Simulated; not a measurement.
Start from `[NH2][Al]([SiH3])[CH2][SiH3]` and change one atom or group to get `[NH2][Al]([Cl])[CH2][SiH3]`.

PBE0-D4/def2-TZVP geometries, multiplicity 1. Each molecule was computed in one conformer, which needn't be the lowest.

```csv
property,`[NH2][Al]([SiH3])[CH2][SiH3]`
LUMO energy (PBE/def2-TZVPP) / eV,-1.70
size of the dipole moment (B3LYP/def2-TZVPP) / D,1.13
HOMO energy (PBE0/def2-TZVPP) / eV,-7.34
LUMO energy (PBE0/def2-TZVPP) / eV,-0.95
size of the dipole moment (ωB97M-V/def2-TZVPP) / D,1.13
HOMO–LUMO gap (B3LYP/def2-TZVPP) / eV,6.02
```

Q: What does the change do to each property? (Estimate.)

A: the program gave:
| property | `[NH2][Al]([Cl])[CH2][SiH3]` | shift |
| --- | --- | --- |
| LUMO energy (PBE/def2-TZVPP) / eV | -1.06 | 0.64 |
| size of the dipole moment (B3LYP/def2-TZVPP) / D | 1.66 | 0.53 |
| HOMO energy (PBE0/def2-TZVPP) / eV | -7.70 | -0.36 |
| LUMO energy (PBE0/def2-TZVPP) / eV | -0.26 | 0.69 |
| size of the dipole moment (ωB97M-V/def2-TZVPP) / D | 1.64 | 0.51 |
| HOMO–LUMO gap (B3LYP/def2-TZVPP) / eV | 6.93 | 0.91 |

With PBE0 the HOMO falls by 0.36 eV and the LUMO rises by 0.69 eV, so the gap widens by about 1.05 eV. PBE moves the HOMO by -0.09 eV and ωB97M-V by -0.75 eV. Dipoles are sizes alone; their direction can turn.

B3LYP here is the variant with VWN-RPA as its local correlation; programs differ in this.

Positive LUMOs are unbound, so they and the gaps depend on the basis.

Wall times of runs on species here (12 to 15 atoms): PBE0-D4/def2-TZVPP single point (2 runs), 3 to 4.8 s each on 2 to 4 threads, plus one NVIDIA H100 GPU for one of the runs; PBE0-D4/def2-TZVP relaxation (2 runs), 37 s to 1.8 min each on 2 to 4 threads, plus one NVIDIA H100 GPU for one of the runs. They ran on AMD EPYC 7R13 or Arm Neoverse V1. The hosts and some GPUs were shared, so the times are rough. The program was a development build.
